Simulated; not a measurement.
A geometry optimisation was started from the structure below. TiF2(OH)2, start shape: square pyramidal with the centre at the apex.

```xyz
7

Ti     0.3093     0.4154     0.8706
F      2.3084     0.4154    -0.0616
F      0.3093     2.4145    -0.0616
O     -1.7727     0.4154    -0.1002
H     -1.7727     0.4154    -1.0702
O      0.3093    -1.6666    -0.1002
H      0.3093    -2.4096     0.5233
```
Charge 0, spin multiplicity 1.

Question: Does this structure survive relaxation with PBE-D3(BJ)/def2-TZVP, restricted, and what comes out?

Answer: After 37 energy evaluations the energy has fallen by 187.9 kcal/mol and the intended bonds are there, in a shape that is tetrahedral. The end point (C1): minimum.

Final geometry:
```xyz
7

Ti     0.3766     0.2882     0.0248
F      1.7827     0.5713    -1.0294
F      0.2437     1.6027     1.2132
O     -1.1141     0.2239    -0.9751
H     -1.9639     0.6895    -0.9784
O      0.5931    -1.2764     0.8953
H      0.0820    -2.0994     0.8498
```

Bonds are judged by distance (1.2 times the sum of covalent radii, 1.32 for bridging hydrogen, 1.5 where pieces are held stiffly; atoms across a flat four-ring of two O, N, S or halogen bridges, and doubly bridged s-block atoms, are not joined).

The first relaxation and Hessian took roughly 6 core-minutes.
